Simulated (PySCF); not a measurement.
## Peak assignment

Bonds: In1-O2, In1-C12, In1-C16, In1-C20, O2-C3, C3-C4, C3-C5. C4 carries H6, H7, H8; C5 carries H9, H10, H11; C12 carries H13, H14, H15; C16 carries H17, H18, H19; C20 carries H21, H22, H23.

Gas phase, averaged over atoms made equivalent by symmetry, fast rotation or ring inversion, one conformer, scalar relativity only through the core potential. PBE0-D3(BJ)/def2-SVP geometry; KT2/pcSseg-1 (def2-TZVP on In) with gauge-including orbitals; PySCF.

Shifts are taken against calculated references (same method and geometry level): 13C (σ = 183.22 ppm), 1H (σ = 31.18 ppm) against TMS.

**Question.** Assign these signals to the numbered atoms. 13C{1H} NMR (computed): δ 207.3, 31.3, -7.0.

**Answer.** 
```tsv
δ (ppm)	atoms	environment	reason
207.3	C3	carbon bonded to 2 C, O	–
31.3	C4/C5	carbon bonded to C, 3 H	–
-7.0	C12/C16/C20	carbon bonded to In, 3 H	–
```

**Question.** Assign these signals to the numbered atoms. 1H NMR (400 MHz, computed): δ 2.25 (s, 6H), -0.22 (s, 9H).

**Answer.** 
2.25 → H6/H7/H8/H9/H10/H11, hydrogen on a carbon bonded to C
-0.22 → H13/H14/H15/H17/H18/H19/H21/H22/H23, hydrogen on a carbon bonded to In

In is described by an effective core potential, so it has no shielding of its own here; spin–orbit effects on the atoms bonded to it, which can be large, are absent, and the values of these neighbours are rough. Shifts are as computed, not scaled to solution data. Of 1211 compounds with measured shifts, 218 miss one by over three times the rms of a fit or turn the order of signals round; such compounds aren't used in these exercises. No couplings were computed; multiplicities are counted from neighbouring protons, with m where these are inequivalent, close in shift, in a saturated or five-membered ring or joined by F or P, and br s for small geminal =CH2 splittings.

The KT2/pcSseg-1 In:def2-TZVP NMR shielding run behind this (23 atoms in its input) took 66 s (wall time) on one thread of Intel Xeon 6975P-C, with a peak memory of 1.3 GiB. The host was shared with other jobs, which can slow a run.
